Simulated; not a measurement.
Results of a calculation; reference values are marked as such.
All-electron atom: No III in [Rn] 5f12 6d2 (not the ground configuration). Level of theory: Dirac Kohn-Sham, LDA (Slater exchange, Perdew-Wang correlation), spin-unpolarised, spherical densities, point nucleus; open shells are shared between the two j in proportion to 2j + 1 (a radial shooting solver on a logarithmic mesh with Libxc functionals).

Unscreened Slater integrals over Kohn-Sham orbitals (eV). Large and small components are both included.

\begin{tabular}{lr}
integral & value \\ \hline
F0(6d5/2,6d5/2) & 10.205 \\
F2(6d5/2,6d5/2) & 5.3866 \\
F4(6d5/2,6d5/2) & 3.5636 \\
F0(6d5/2,6d3/2) & 10.482 \\
F2(6d5/2,6d3/2) & 5.5161 \\
G2(6d5/2,6d3/2) & 5.4991 \\
G4(6d5/2,6d3/2) & 3.6398 \\
F0(6d5/2,5f7/2) & 12.827 \\
F2(6d5/2,5f7/2) & 3.7098 \\
F4(6d5/2,5f7/2) & 1.8573 \\
G1(6d5/2,5f7/2) & 1.7482 \\
G3(6d5/2,5f7/2) & 1.3663 \\
G5(6d5/2,5f7/2) & 1.0438 \\
F0(6d5/2,5f5/2) & 12.870 \\
F2(6d5/2,5f5/2) & 3.6050 \\
F4(6d5/2,5f5/2) & 1.7755 \\
G1(6d5/2,5f5/2) & 1.5791 \\
G3(6d5/2,5f5/2) & 1.2617 \\
G5(6d5/2,5f5/2) & 0.97111 \\
F0(6d3/2,6d3/2) & 10.788 \\
F2(6d3/2,6d3/2) & 5.6886 \\
F0(6d3/2,5f7/2) & 13.482 \\
F2(6d3/2,5f7/2) & 4.1398 \\
G3(6d3/2,5f7/2) & 1.6302 \\
G5(6d3/2,5f7/2) & 1.2369 \\
F0(6d3/2,5f5/2) & 13.532 \\
F2(6d3/2,5f5/2) & 4.0303 \\
G1(6d3/2,5f5/2) & 1.9396 \\
G3(6d3/2,5f5/2) & 1.5118 \\
F0(5f7/2,5f7/2) & 24.672 \\
F2(5f7/2,5f7/2) & 12.251 \\
F4(5f7/2,5f7/2) & 8.0179 \\
F6(5f7/2,5f7/2) & 5.8968 \\
F0(5f7/2,5f5/2) & 25.030 \\
F2(5f7/2,5f5/2) & 12.436 \\
F4(5f7/2,5f5/2) & 8.1449 \\
G2(5f7/2,5f5/2) & 12.412 \\
G4(5f7/2,5f5/2) & 8.1320 \\
G6(5f7/2,5f5/2) & 5.9837 \\
F0(5f5/2,5f5/2) & 25.402 \\
F2(5f5/2,5f5/2) & 12.641 \\
F4(5f5/2,5f5/2) & 8.2878 \\
\end{tabular}

Cost: the calculation behind this needed 0.25 s of wall time on one thread (processor not recorded).
